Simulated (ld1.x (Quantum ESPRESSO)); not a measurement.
Building the ultrasoft potential for Ca (PBE, scalar-relativistic).

```
Element                 : calcium
Generator               : ld1.x (Quantum ESPRESSO) 7.5
Type                    : ultrasoft
Functional              : PBE
Relativity              : scalar-relativistic
Frozen core             : [Ne]
Valence charge          : 10
Reference configuration : 3s2 3p6 3d0 4s1.75 4p0.25
Partial waves           : 3s (bound): rcut 1.85, rcutus 2.30 bohr; 4s (bound): rcut 1.85, rcutus 2.30 bohr; 3p (bound): rcut 1.85, rcutus 2.00 bohr; 4p (bound): rcut 1.85, rcutus 2.00 bohr; 3d (bound, empty): rcut 2.45, rcutus 2.90 bohr; 3d channel at 2.65 Ry: rcut 2.45, rcutus 2.90 bohr
Local potential         : all-electron potential smoothed inside 1.85 bohr (lloc = -1)
Core correction         : a·sin(br)/r model core inside 1.85 bohr
Augmentation charge     : PSQ, inside the norm-conserving radii
```

All-electron outer shells of the reference configuration (PBE, scalar-relativistic, ld1.x):

| shell | level (eV) | outermost node (bohr) | outermost maximum (bohr) |
| --- | --- | --- | --- |
| 2s | -414.73 | 0.10 | 0.30 |
| 2p | -335.10 | – | 0.25 |
| 3s | -47.44 | 0.45 | 0.99 |
| 3p | -28.36 | 0.42 | 1.04 |
| 4s | -3.94 | 1.43 | 3.38 |
| 3d | -2.23 | – | 1.27 |
| 4p | -1.55 | 1.62 | 4.34 |

Results:

| Property | Result |
| --- | --- |
| Largest excitation error | +14 meV (all-electron minus pseudo) for 3s2 3p6 3d1 4s0 4p0, out of 7 test configurations |
| Lowest eigenvalue of the overlap operator | -0.02 (s channel); it is negative, so in a basis up to 400 Ry S is not positive definite and the file is unfit for use |
| Density cutoff estimated by the generator | 95 Ry |

The ghost test of this file was not conclusive. Its overlap operator is not positive definite in a basis up to 400 Ry (lowest eigenvalue s -0.02), so the file is unfit for use: the generalised eigenproblem breaks down once the basis is large enough, and its test numbers describe a broken file.

Generation and tests took about 1.3 s on one core of a shared server CPU.
